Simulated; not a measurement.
Two structures of C5H15OSn, doublet, reached by relaxing down either side of one saddle point (PBE0-D4/def2-TZVP). Energies are electronic, without zero-point energy. Computed with an electronic-structure code (basis: def2-TZVPP and def2-QZVPP); correlated methods freeze the cores; orbitals are unrestricted. Filled d shells of the heavier atoms are correlated. Core potentials replace the inner electrons of the atoms past krypton. The def2 sets are not built for correlating such inner shells, so the correlated values are less sure here. Extrapolation: Hartree–Fock as exp(−7.88 √X), correlation as X^−2.97. First:

H1  (-0.511, -1.907, 0.978)
C2  (-0.677, -1.744, -0.088)
Sn3  (-0.684, 0.360, -0.536)
C4  (-1.860, 0.661, -2.312)
C5  (-1.552, 1.453, 1.090)
C6  (1.308, 1.067, -0.916)
O7  (1.323, -0.500, 2.245)
C8  (2.377, -1.262, 1.863)
H9  (-1.638, -2.183, -0.360)
H10  (0.107, -2.255, -0.650)
H11  (-2.883, 0.317, -2.153)
H12  (-1.887, 1.720, -2.576)
H13  (-1.434, 0.106, -3.150)
H14  (-2.575, 1.118, 1.273)
H15  (-0.960, 1.289, 1.991)
H16  (-1.570, 2.521, 0.866)
H17  (1.837, 0.389, -1.588)
H18  (1.274, 2.053, -1.381)
H19  (1.857, 1.142, 0.023)
H20  (3.248, -0.853, 2.413)
H21  (2.615, -1.176, 0.793)
H22  (2.286, -2.312, 2.175)
(Å)

Second:

```
22
angstrom
H 0.4328 -1.2814 1.5243
C -0.6924 -1.7008 -0.3114
Sn -0.7282 0.4002 -0.6608
C -1.9364 0.7574 -2.4034
C -1.5889 1.3597 1.0468
C 1.2753 1.0684 -1.0123
O 1.0408 -0.8321 2.1285
C 2.3321 -1.3515 1.9184
H -1.5026 -2.2279 0.1878
H 0.0587 -2.3564 -0.7466
H -2.9497 0.3877 -2.2422
H -1.9809 1.8280 -2.6093
H -1.5103 0.2496 -3.2694
H -2.5920 0.9744 1.2346
H -0.9614 1.1679 1.9176
H -1.6535 2.4362 0.8823
H 1.7685 0.4306 -1.7473
H 1.2711 2.0925 -1.3881
H 1.8351 1.0367 -0.0775
H 3.0116 -0.8089 2.5772
H 2.6747 -1.2121 0.8852
H 2.3956 -2.4184 2.1655
```

Which bonds change from the first to the second?

C₄H₁₂Sn ([CH3][Sn]([CH3])([CH3])[CH3]) + CH₃O ([CH3][O]) → C₄H₁₁Sn ([CH2][Sn]([CH3])([CH3])[CH3]) + CH₄O ([CH3][OH]); bonds formed: H1–O7; bonds broken: H1–C2.

Give the saddle point's structure and its height above each. (An estimate is asked for; the value comes from the calculation.)

By the calculation: 0.498 eV above the first and 0.737 eV above the second (CCSD(T) at an estimated basis limit (MP2 extrapolated from triple and quadruple zeta, plus CCSD(T) − MP2 in triple zeta)).
```
22
angstrom
H 0.2721 -1.3014 1.1484
C -0.4189 -1.5111 0.1205
Sn -0.6965 0.5018 -0.5629
C -1.8685 0.4899 -2.3649
C -1.6945 1.5936 0.9840
C 1.2456 1.3260 -0.9377
O 1.0579 -1.1428 2.1154
C 2.2970 -1.6500 1.7490
H -1.3013 -2.0366 0.4858
H 0.1845 -2.1599 -0.5147
H -2.8453 0.0424 -2.1769
H -2.0131 1.5114 -2.7202
H -1.3624 -0.0839 -3.1423
H -2.6959 1.1933 1.1480
H -1.1253 1.5065 1.9099
H -1.7782 2.6477 0.7172
H 1.7706 0.7399 -1.6931
H 1.1641 2.3548 -1.2908
H 1.8277 1.3168 -0.0156
H 2.9765 -1.4344 2.5844
H 2.7143 -1.1658 0.8552
H 2.2897 -2.7382 1.6014
```

T1 diagnostic: at most 0.016. ⟨S²⟩ of the unrestricted Hartree–Fock references: 0.76 to 0.79 (a pure state has 0.75).

Labels in which every atom is bracketed show which atoms are joined, not bond orders.

For scale, one of the runs: CCSD(T)/def2-TZVPP, 446 basis functions, launched by `dft run in.yaml --threads 11 --pin off --events-out ev --progress --plain --max-ram 174080MiB --backend cuda --devices 0, --max-vram 75GiB`. The run took 120 s on 11 CPU threads of an AMD EPYC 7R13 and one NVIDIA H100 (shared host), with 2.1 GiB of host memory at its peak.
